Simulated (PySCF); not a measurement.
**Removing an electron from `C=C(O[SiH3])OC(F)F`**

Species: C3H6F2O2Si.
Z-matrix (Å and degrees, PBE0-D3(BJ)/def2-SVP geometry), rows numbered from 1:
```
C 
C   1  1.3363
O   2  1.3287  1  124.39
Si  3  1.6985  2  125.55  1  -169.34
O   2  1.3709  1  125.27  3   179.63
C   5  1.3692  2  119.12  1    24.35
F   6  1.3284  5  106.92  2   160.43
F   6  1.3412  5  110.46  2   -82.26
H   1  1.0878  2  121.39  3  -173.76
H   1  1.0884  2  118.65  3     2.69
H   4  1.4877  3  111.07  2   -66.28
H   4  1.4854  3  103.25  2   175.20
H   4  1.4900  3  110.32  2    57.02
H   6  1.1047  5  111.58  2    39.02
```

Level: CAM-B3LYP/def2-SVPD (PySCF). Frontier orbitals with their largest atomic shares (Löwdin; up to four atoms above 4 %):

| orbital | ε (eV) | main atoms |
| --- | --- | --- |
| HOMO−3 | -12.11 | O5 34 %, O3 18 %, Si4 12 %, F8 6 % |
| HOMO−2 | -11.25 | Si4 28 %, H13 24 %, O3 18 %, O5 9 % |
| HOMO−1 | -11.16 | Si4 31 %, H11 22 %, O3 19 %, H12 18 % |
| HOMO | -8.37 | ? |
| LUMO | 0.87 | Si4 33 %, H13 12 %, O3 11 %, H11 10 % |
| LUMO+1 | 1.09 | Si4 46 %, H13 10 %, H12 9 %, H11 8 % |
| LUMO+2 | 1.46 | C2 25 %, C1 18 %, Si4 14 %, O3 11 % |

**Question.** What vertical ionisation energy does ΔSCF give, and how far is −ε(HOMO) from it?

**Answer.** ΔSCF: 9.18 eV (886 kJ/mol; threshold wavelength 135 nm); ⟨S²⟩ of the doublet left behind is 0.757, against 0.75 for a pure doublet. −ε(HOMO) is 8.37 eV, 0.81 eV below it. For the exact functional −ε(HOMO) would equal the first vertical ionisation energy; CAM-B3LYP (range-separated hybrid) falls short of its own ΔSCF value by 9 %.

**Question.** On which atoms does the HOMO lie?

**Answer.** C1 (terminal =CH2 carbon) 39 %, C2 (vinylic carbon bearing oxygen) 24 %, O3 (silyl ether oxygen) 16 %, O5 (ether oxygen) 8 %. The HOMO−1 lies 2.79 eV lower.

**Question.** What total energies stand behind the ΔSCF value?

**Answer.** E(N) = -757.00215 Eh and E(N − 1) = -756.66481 Eh at the same geometry, 0.33734 Eh apart.

**Question.** What kinetic energy would electrons from this vertical process carry with 118.2 nm light (10.49 eV)?

**Answer.** 10.49 − 9.18 = 1.31 eV.

**Question.** With α = 74.3 au, estimate the like-pair dispersion coefficient by London's formula C6 = (3/4)α²I.

**Answer.** I = 0.3373 Eh, so C6 ≈ 1400 au, a rough estimate.

**Question.** Shift the occupied levels rigidly so that −ε(HOMO) equals the ΔSCF value. What binding energies result?

**Answer.** The shift is +0.81 eV: HOMO 9.18, HOMO−1 11.97, HOMO−2 12.06, HOMO−3 12.92 eV. A rigid shift is only a rough guide to the deeper ionisations.

The structure is a single PBE0-D3(BJ)/def2-SVP conformer in the gas phase; no vibrational or solvent corrections.

Cost: the TDDFT CAM-B3LYP/def2-SVPD run behind this (14 atoms in its input) took 4.1 min of wall time on one thread of Intel Xeon at 2.5 GHz, with a peak memory of 1.1 GiB. The host was shared with other jobs, which can slow a run.
